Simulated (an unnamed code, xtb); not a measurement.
Breaking the Al1–H2 bond in AlH6N (SMILES N.[AlH3]) (multiplicity 1 held, fragments rigid). Energies count from the point at 1.597 Å.
Geometry at that point (charge 0, multiplicity 1):
```csv
atom,x (Å),y (Å),z (Å)
Al,-0.6463,-0.1085,0.4767
H,0.0671,-0.8154,1.7178
H,-1.0928,1.4142,0.6527
H,-1.5252,-1.0271,-0.4891
N,1.0080,0.1692,-0.7435
H,0.7469,0.6228,-1.6143
H,1.4448,-0.7187,-0.9734
H,1.7049,0.7502,-0.2863
```

Restricted levels (R-, RO-) in cc, def2 and unpolarised 6-31G sets keep to the state of the molecule at rest. Unrestricted levels (U-) break spin symmetry where that is lower. Active spaces are followed from a long bond inwards. Left out are points that failed, MP2 points that dive below the minimum, coupled-cluster points behind a jump of the amplitudes or a sharp parting from full CI or MRCI, small-basis points behind a change of solution, and semi-empirical points at long bonds. Curves can end on different states.

Cores are frozen in the correlated methods.

Codes used: unnamed code (Gaussian orbitals); xtb for the GFN methods. Each number belongs to the level named beside it. The GFN methods have no spin term and hold the electronic entropy of 300 K.

Energies in kcal/mol.

```
R (Å)  GFN2-xTB  R-HF/cc-pV(D+d)Z  U-HF/cc-pV(D+d)Z  R-MP2/cc-pV(D+d)Z  CASSCF(2,2)/cc-pV(D+d)Z  FIC-MRCISD+Q on CASSCF(2,2)/cc-pV(D+d)Z
-----  --------  ----------------  ----------------  -----------------  -----------------------  ---------------------------------------
1.277      19.0              24.4              24.4               23.8                     25.6                                     23.7
1.437       2.5               4.9               4.9                4.7                      5.8                                      4.7
1.597       0.0               0.0               0.0                0.0                      0.0                                      0.0
1.756       2.9               3.0               3.0                3.1                      1.8                                      3.0
1.916       8.0              10.3              10.3               10.4                      7.5                                      9.9
2.155      17.6              24.6              24.6               24.6                     19.3                                     23.2
2.395      28.5              40.1              40.1               39.7                     31.7                                     37.0
2.794      47.8              64.4              58.8               62.9                     50.1                                     56.9
3.193      66.3              85.4              66.6               82.0                     63.7                                     71.2
3.672      85.1             106.2              70.0               99.5                     73.4                                     81.3
4.311     101.3             127.7              71.3              114.6                     78.4                                     86.5
5.109  left out             146.6              71.6              121.8                     79.8                                     87.9
```

Doubts at one or more of the structures used: a restricted determinant that unrestricted orbitals would lower (R-HF/cc-pV(D+d)Z, R-MP2/cc-pV(D+d)Z); a spin-contaminated determinant (U-HF/cc-pV(D+d)Z).

The unnamed code is a first-principles code.
